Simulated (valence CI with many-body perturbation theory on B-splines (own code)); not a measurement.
## Ladder of approximations for Rf XXIV

Calculated by configuration interaction combined with many-body perturbation theory (CI+MBPT): three valence electrons over a frozen Dirac-Fock core [Xe] 4f14 5d10, a basis of 8 s, 8 p, 9 d, 9 f, 6 g, 3 h, 2 i functions for each j, with the one-electron correlation potential Σ1, the two-electron term Σ2, the three-electron term Σ3, Breit, model QED; selected CI, second order for the rest (own B-spline code, finite nucleus).

No measured spectrum was set against this ion. As an estimate, terms of the open shell hold to a few per cent of their energy, and close levels can change places; configurations with another count of f electrons can be misplaced by thousands of cm⁻¹. Core correlation moves these levels by up to 13000 cm⁻¹, and in measured spectra 5 to 20 % of such shifts remained as error; rates that hang on mixing are uncertain with them. The start configuration was taken from a lighter ion of the sequence.

Each rung adds one term. CI alone is the Dirac-Coulomb CI over the frozen core; QED comes last and gives the full result, which names the levels. Energies are above (5f5/2 6s^2) J=5/2 on the same rung, in eV.

Levels are named by their leading jj configuration (3d3/2^4 stands for four electrons in 3d with j = 3/2), which in mixed levels can hold well under half, so a name can repeat and another be missing. Letters in brackets count levels of one name in rising energy.

```
                      Level  CI alone       Σ1       Σ2       Σ3    Breit      QED    Full
         (5f7/2 6s^2) J=7/2     4.712  +0.1377  +0.0479  -0.0035  -0.1293  +0.0198   4.785
         (5f5/2^2 6s) J=7/2     8.740  +0.3209  -0.9708  +0.0243  -0.5015  -0.5326   7.081
         (5f5/2^2 6s) J=9/2     9.606  +0.3276  -0.8619  +0.0184  -0.5142  -0.5334   8.043
         (5f5/2^2 6s) J=3/2    10.349  +0.3335  -1.0049  +0.0234  -0.4931  -0.5313   8.676
         (5f5/2^2 6s) J=5/2    11.039  +0.3372  -0.9441  +0.0213  -0.4999  -0.5320   9.422
(5f5/2 5f7/2 6s) J=11/2 [a]    13.345  +0.4611  -0.8413  +0.0217  -0.6389  -0.5137  11.834
 (5f5/2 5f7/2 6s) J=9/2 [a]    13.772  +0.4523  -0.8420  +0.0202  -0.6225  -0.5157  12.264
 (5f5/2 5f7/2 6s) J=7/2 [a]    13.961  +0.4590  -0.8847  +0.0245  -0.6173  -0.5138  12.429
 (5f5/2 5f7/2 6s) J=9/2 [b]    14.806  +0.4577  -0.7853  +0.0120  -0.6309  -0.5170  13.343
         (5f5/2^2 6s) J=1/2    15.131  +0.3588  -1.1497  +0.0252  -0.4935  -0.5289  13.343
 (5f5/2 5f7/2 6s) J=5/2 [a]    15.092  +0.4487  -0.8954  +0.0179  -0.6022  -0.5177  13.543
 (5f5/2 5f7/2 6s) J=7/2 [b]    15.264  +0.4617  -0.7845  +0.0177  -0.6242  -0.5160  13.818
    (5f5/2 5f7/2 6s) J=13/2    15.965  +0.5120  -0.9149  +0.0215  -0.6923  -0.5078  14.384
 (5f5/2 5f7/2 6s) J=3/2 [a]    17.078  +0.4633  -1.0954  +0.0221  -0.5989  -0.5145  15.355
 (5f5/2 5f7/2 6s) J=5/2 [b]    17.001  +0.4643  -0.9823  +0.0167  -0.6130  -0.5159  15.371
(5f5/2 5f7/2 6s) J=11/2 [b]    17.419  +0.4788  -1.0448  +0.0124  -0.6578  -0.5153  15.692
 (5f5/2 5f7/2 6s) J=3/2 [b]    18.170  +0.4746  -1.0482  +0.0225  -0.6079  -0.5147  16.496
            (5f5/2^3) J=9/2    20.550  +0.6363  -1.9265  -0.0087  -0.9919  -1.0562  17.203
         (5f7/2^2 6s) J=9/2    18.961  +0.5962  -0.7289  +0.0203  -0.7458  -0.4959  17.607
     (5f5/2 5f7/2 6s) J=1/2    19.370  +0.4604  -1.0400  +0.0287  -0.5869  -0.5195  17.712
        (5f7/2^2 6s) J=13/2    19.772  +0.5488  -1.0424  +0.0192  -0.7264  -0.5024  18.069
         (5f7/2^2 6s) J=7/2    20.234  +0.5934  -0.7348  +0.0134  -0.7437  -0.4991  18.863
        (5f7/2^2 6s) J=11/2    20.577  +0.5774  -0.9514  +0.0082  -0.7494  -0.5001  18.961
            (5f5/2^3) J=3/2    23.208  +0.6444  -2.0182  +0.0161  -0.9656  -1.0553  19.830
         (5f7/2^2 6s) J=5/2    21.738  +0.6025  -0.9438  +0.0193  -0.7302  -0.4957  20.190
 (5f5/2^2 5f7/2) J=11/2 [a]    24.370  +0.7686  -1.8572  -0.0032  -1.1178  -1.0386  21.122
         (5f7/2^2 6s) J=3/2    22.927  +0.5895  -0.9453  +0.0256  -0.7189  -0.5005  21.378
            (5f5/2^3) J=5/2    24.978  +0.6605  -2.0672  +0.0036  -0.9774  -1.0525  21.545
  (5f5/2^2 5f7/2) J=9/2 [a]    25.987  +0.7657  -1.8655  -0.0247  -1.1028  -1.0393  22.720
     (5f5/2^2 5f7/2) J=13/2    26.665  +0.8015  -1.9396  -0.0052  -1.1591  -1.0350  23.328
  (5f5/2^2 5f7/2) J=3/2 [a]    26.754  +0.7762  -1.9008  +0.0458  -1.0844  -1.0378  23.553
```

The middle columns are the shifts that each term adds.

(1) How does the ionisation energy move along the ladder, and which term matters most?

Answers

(1) CI alone 533.11, + Σ1 535.94, + Σ2 537.13, + Σ3 537.10, + Breit 537.11, + QED 537.22 eV. The largest step is Σ1, 2.82 eV.

Cost: the calculation behind this took 4 min of wall time on one thread of Intel Xeon Platinum 8259CL (Skylake/Cascade Lake). The host was shared with other jobs, which can slow a run.
